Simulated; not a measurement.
`C=C[CH2][AlH][Cl]` + `FC(F)(F)S` → `C=CCSC(F)(F)F` + `[AlH2][Cl]`  (substitution at a C–Al bond)

Computed with an electronic-structure code on PBE0-D4/def2-TZVP structures; ΔE is electronic, products minus reactants. CCSD(T)/CBS adds triple-zeta CCSD(T) − MP2 to the extrapolated MP2 energy (def2 sets, frozen cores). This one scheme is used for every species. One conformer a species, not always the lowest.

`C=C[CH2][AlH][Cl]`:

```xyz
11

C    -0.618    0.392   -1.237
C    -0.568   -0.678   -0.408
C    -0.470   -0.610    1.053
Al    1.204    0.322    0.531
Cl    1.263    2.386    0.981
H    -0.523    0.269   -2.308
H    -0.852    1.389   -0.872
H    -0.348   -1.643   -0.863
H    -0.488   -1.566    1.563
H    -1.110    0.136    1.525
H     2.510   -0.397    0.034
```

`FC(F)(F)S`:

Cartesian coordinates in Å:
```
F -0.377 1.276 1.018
C -0.089 0.133 0.400
F -1.088 -0.722 0.619
F 0.998 -0.386 0.971
S 0.149 0.491 -1.353
H 0.407 -0.792 -1.656
```

`C=CCSC(F)(F)F`:

Z-matrix (Å, degrees):
```
C
C 1 1.487
S 1 1.817 2 114.5
H 1 1.095 2 111.0 3 -114.8
H 1 1.091 2 112.0 3 124.8
C 2 1.324 1 123.5 3 -122.6
H 2 1.087 1 116.2 3 57.0
C 3 1.802 1 100.2 2 67.2
H 6 1.083 2 121.4 1 -179.5
H 6 1.085 2 121.5 1 0.8
F 8 1.334 3 107.7 1 166.4
F 8 1.333 3 113.8 1 -74.5
F 8 1.337 3 112.6 1 47.2
```

`[AlH2][Cl]`:

```xyz
4

Al   -0.155    0.025    0.031
Cl    1.877   -0.302   -0.370
H    -0.703   -0.430    1.436
H    -1.019    0.707   -1.097
```

| species | CCSD(T)/CBS(def2) energy (Eh) |
| --- | --- |
| `C=C[CH2][AlH][Cl]` | -819.61045 |
| `FC(F)(F)S` | -735.79424 |
| `C=CCSC(F)(F)F` | -852.34359 |
| `[AlH2][Cl]` | -703.04476 |

Work out ΔE.

ΔE = (-852.34359) + (-703.04476) − (-819.61045) − (-735.79424) = 0.01634 Eh = +0.44 eV.

Largest T1 diagnostic among the species: 0.012.

In def2-TZVPP, CCSD(T) changes the Hartree–Fock value by +0.18 eV (the triples alone add +0.02 eV) and MP2 changes it by +0.23 eV.

Wall times of runs on species here (4 to 13 atoms): PBE0-D4/def2-TZVPP single point (4 runs), 0.5 to 4.7 s each on 2 to 4 threads, plus one NVIDIA H100 GPU for one of the runs; PBE0-D4/def2-TZVP vibrational analysis (3 runs), 2.9 s to 2.5 min each on 2 to 4 threads. They ran on various AMD EPYC and Arm Neoverse processors (where recorded). Some hosts and some GPUs were shared, and the program was a development build.
